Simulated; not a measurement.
Values are calculated unless marked as measured or tabulated.
Species: U4+. Configuration: [Xe] 4f14 5d10 5f2 6p6 7s2 (not the ground configuration). Code: a radial shooting solver on a logarithmic mesh with Libxc functionals. Model: Dirac Kohn-Sham, exchange-only PBE, spin-unpolarised, spherical densities, finite nucleus; open shells fill j = l - 1/2 first; Fermi nuclear charge, rms radius 5.8571 fm.

Unscreened Slater integrals over Kohn-Sham orbitals (eV). Large and small components are both included. Empty in this configuration: 6s1/2.

F0(7s1/2,7s1/2): 8.3448
F0(7s1/2,5f5/2): 10.348
G3(7s1/2,5f5/2): 0.77882
F0(7s1/2,6p3/2): 9.8344
G1(7s1/2,6p3/2): 1.2718
F0(7s1/2,6p1/2): 10.025
G1(7s1/2,6p1/2): 0.88046
F0(7s1/2,6s1/2): 10.165
G0(7s1/2,6s1/2): 0.56520
F0(5f5/2,5f5/2): 19.729
F2(5f5/2,5f5/2): 10.011
F4(5f5/2,5f5/2): 6.5814
F0(5f5/2,6p3/2): 15.928
F2(5f5/2,6p3/2): 7.2150
G2(5f5/2,6p3/2): 4.5671
G4(5f5/2,6p3/2): 3.4596
F0(5f5/2,6p1/2): 17.184
G2(5f5/2,6p1/2): 6.0200
F0(5f5/2,6s1/2): 18.175
G3(5f5/2,6s1/2): 5.8953
F0(6p3/2,6p3/2): 14.170
F2(6p3/2,6p3/2): 7.8111
F0(6p3/2,6p1/2): 14.888
G2(6p3/2,6p1/2): 7.7683
F0(6p3/2,6s1/2): 15.400
G1(6p3/2,6s1/2): 9.3244
F0(6p1/2,6p1/2): 15.793
F0(6p1/2,6s1/2): 16.456
G1(6p1/2,6s1/2): 11.372
F0(6s1/2,6s1/2): 17.243

The run behind this took 0.22 s (wall time) on one thread (processor not recorded).
